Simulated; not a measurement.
The same redistribution along the group Ti, Zr, Hf.

Isolated molecules relaxed with PBE0-D4/def2-TZVP; ΔE leaves out vibrations. CBS: MP2 limit from def2 TZ/QZ plus the TZ coupled-cluster correction, frozen cores. DFT in def2-TZVPP. Elements past krypton have def2 core potentials. For Hf, Ti, Zr outer-core shells are correlated without core-valence functions, which leaves a few kJ/mol of doubt a bond. Scalar relativity is left out up to krypton. Each species was taken in one conformer, which may not be the lowest.

```csv
reaction,B97M-V (kcal/mol)
`[SH][Ti]([Cl])([Cl])[Cl]` + `OBC(F)S` → `[SH][Ti]([SH])([Cl])[Cl]` + `OBC(F)Cl`,16.8
`[SH][Zr]([Cl])([Cl])[Cl]` + `OBC(F)S` → `[SH][Zr]([SH])([Cl])[Cl]` + `OBC(F)Cl`,19.6
`[SH][Hf]([Cl])([Cl])[Cl]` + `OBC(F)S` → `[SH][Hf]([SH])([Cl])[Cl]` + `OBC(F)Cl`,20.0
```

Give the CCSD(T)/CBS values in the same order. (An estimate is asked.)

The program gave: 15.7, 18.9, 19.3 kcal/mol.

Largest T1 diagnostic: 0.027, for `[SH][Ti]([SH])([Cl])[Cl]`, so its coupled-cluster energy is less sure.

Wall-clock times of runs on species here (6 to 9 atoms): PBE0-D4/def2-TZVPP single point (8 runs), 3 to 8.6 s each; CCSD(T)/def2-TZVPP single point (8 runs), 1.8 to 5 min each. They ran on 2 to 4 threads of various Arm Neoverse and Intel Xeon processors (where recorded). Some hosts were shared, and the program was a development build.
